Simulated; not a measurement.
Values are calculated unless marked as measured or tabulated.
All-electron atom: K V in [Ne] 3s2 3p2.5 4s0.5 (fractional occupations, a model configuration). Code: a radial shooting solver on a logarithmic mesh with Libxc functionals. Model: scalar-relativistic Kohn-Sham, PBEsol, spin-polarised, spherical densities, finite nucleus; open shells are filled with parallel spins first; Fermi nuclear charge, rms radius 3.4349 fm.

Local quantities along the radius. ELF = 1/(1 + alpha^2) is the electron localisation function; alpha = (tau - tau_W)/tau_unif compares the Pauli kinetic energy density with that of the uniform gas (summed over spins); -r V(r) is the screened charge that the Kohn-Sham potential of spin up presents (atomic units). tau is taken from the large components.

| r (bohr) | ELF | alpha | -r V(r) |
|---|---|---|---|
| 0.005016 | 1.000 | 0.01307 | 18.73 |
| 0.006479 | 1.000 | 0.01397 | 18.65 |
| 0.00837 | 1.000 | 0.01531 | 18.54 |
| 0.01081 | 1.000 | 0.01731 | 18.40 |
| 0.01397 | 1.000 | 0.02035 | 18.22 |
| 0.01804 | 0.999 | 0.02516 | 17.99 |
| 0.0233 | 0.999 | 0.03315 | 17.70 |
| 0.0301 | 0.998 | 0.04742 | 17.33 |
| 0.03889 | 0.994 | 0.07523 | 16.88 |
| 0.05023 | 0.982 | 0.1354 | 16.33 |
| 0.06489 | 0.927 | 0.2801 | 15.68 |
| 0.08382 | 0.708 | 0.6424 | 14.92 |
| 0.1083 | 0.352 | 1.357 | 14.04 |
| 0.1399 | 0.246 | 1.750 | 13.05 |
| 0.1792 | 0.425 | 1.162 | 12.06 |
| 0.2315 | 0.725 | 0.6157 | 10.96 |
| 0.2991 | 0.851 | 0.4191 | 9.838 |
| 0.3863 | 0.837 | 0.4408 | 8.766 |
| 0.499 | 0.535 | 0.9321 | 7.781 |
| 0.6446 | 0.130 | 2.583 | 6.892 |
| 0.8327 | 0.340 | 1.394 | 6.343 |
| 1.076 | 0.832 | 0.4501 | 5.829 |
| 1.389 | 0.814 | 0.4778 | 5.353 |
| 1.795 | 0.349 | 1.367 | 4.924 |
| 2.318 | 0.108 | 2.871 | 4.657 |
| 2.995 | 0.401 | 1.221 | 4.524 |
| 3.869 | 0.897 | 0.3393 | 4.384 |
| 4.997 | 0.985 | 0.1245 | 4.312 |
| 6.455 | 0.995 | 0.07065 | 4.131 |

On this mesh the ELF has minima near r = 0.14, 0.64, 2.3 bohr, which separate the shells, and maxima near 0.34 (0.86), 1.2 (0.86).

Self-consistent cycle (total energy in hartree, residual of the potential): 1: -593.270813, 6e+00; 2: -594.538843, 4e+00; 3: -595.308587, 1e-01; 4: -595.309662, 7e-02; 5: -595.309852, 1e-02; 6: -595.309870, 8e-05; 7: -595.309870, 1e-04; 8: -595.309869, 4e-06; 9: -595.309869, 2e-06; 10: -595.309869, 1e-06; 11: -595.309869, 3e-08; 12: -595.309869, 6e-09; 13: -595.309869, 3e-09.

Cost: the calculation behind this needed 0.14 s on one thread (processor not recorded).
